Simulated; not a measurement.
Reaction (ligand exchange at a B–C bond): `C=CCB(F)F` + `C=N` → `C=NB(F)F` + `C=CC`

Computed with an electronic-structure code on PBE0-D4/def2-TZVP structures; ΔE is electronic, products minus reactants. CCSD(T)/CBS is the MP2 limit (def2-TZVPP, def2-QZVPP) plus CCSD(T) − MP2 in def2-TZVPP, frozen cores. This one scheme is used for every species. Functionals use def2-TZVPP. Each species was taken in one conformer, which may not be the lowest.

| level | ΔE (kcal/mol) | difference from CCSD(T)/CBS |
| --- | --- | --- |
| BLYP-D4 | -15.8 | -2.9 |
| B97M-V | -14.5 | -1.6 |
| ωB97X-V | -13.3 | -0.4 |
| ωB97M-V | -13.5 | -0.6 |
| PBE | -14.8 | -1.9 |
| PBE0 | -14.5 | -1.6 |
| MP2/def2-SVP | -15.4 | -2.5 |
| CCSD/def2-TZVPP | -13.0 | -0.1 |
| HF/def2-QZVPP | -15.4 | -2.5 |
| SCS-MP2/def2-QZVPP | -13.7 | -0.8 |
| CCSD(T)/CBS | -12.9 | 0 |

Largest T1 diagnostic among the species: 0.013.

Leaving LDA and LC-ωPBE aside and taking each functional with its dispersion term where it has one, the values spread over 2.4 kcal/mol, from BLYP-D4 to ωB97X-V. LDA lies −0.9 kcal/mol from PBE without D4. In def2-TZVPP, CCSD(T) changes the Hartree–Fock value by +2.6 kcal/mol (the triples alone add +0.2 kcal/mol) and MP2 changes it by +2.0 kcal/mol. At CCSD(T), def2-SVP lies −1.9 kcal/mol from the extrapolated value and def2-TZVPP +0.1 kcal/mol.

CCSD(T)/CBS has its own doubt, a few kJ/mol and more with outer-core shells, so smaller differences from it don't rank the levels.

Wall times of runs on species here (5 to 11 atoms): BLYP-D4/def2-TZVPP single point (4 runs), 0.85 to 1.7 s each; wB97X-V/def2-TZVPP single point (4 runs), 2.8 to 6.5 s each; MP2/def2-QZVPP single point (3 runs), 7.5 to 14 s each; PBE0-D4/def2-TZVP vibrational analysis (4 runs), 11 to 80 s each. They ran on 2 to 4 threads of AMD EPYC 9R45 or Arm Neoverse V2 (where recorded). Some hosts were shared with other jobs. The program was a development build.
